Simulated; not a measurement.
Species: U85+. Configuration: [He] 2s2 2p3. Method: Dirac Kohn-Sham, PBE, spin-unpolarised, spherical densities, point nucleus; open shells are shared between the two j in proportion to 2j + 1; computed with a radial shooting solver on a logarithmic mesh with Libxc functionals.

Unscreened Slater integrals over Kohn-Sham orbitals (eV). Large and small components are both included.

F0(2p3/2,2p3/2): 458.52
F2(2p3/2,2p3/2): 218.41
F0(2p3/2,2p1/2): 500.89
G2(2p3/2,2p1/2): 206.13
F0(2p3/2,2s1/2): 449.92
G1(2p3/2,2s1/2): 254.10
F0(2p3/2,1s1/2): 624.44
G1(2p3/2,1s1/2): 101.95
F0(2p1/2,2p1/2): 562.98
F0(2p1/2,2s1/2): 491.63
G1(2p1/2,2s1/2): 240.45
F0(2p1/2,1s1/2): 791.57
G1(2p1/2,1s1/2): 126.15
F0(2s1/2,2s1/2): 449.90
F0(2s1/2,1s1/2): 662.52
G0(2s1/2,1s1/2): 89.474
F0(1s1/2,1s1/2): 1922.0

Timing: the run behind this took 0.03 s on one thread (processor not recorded).
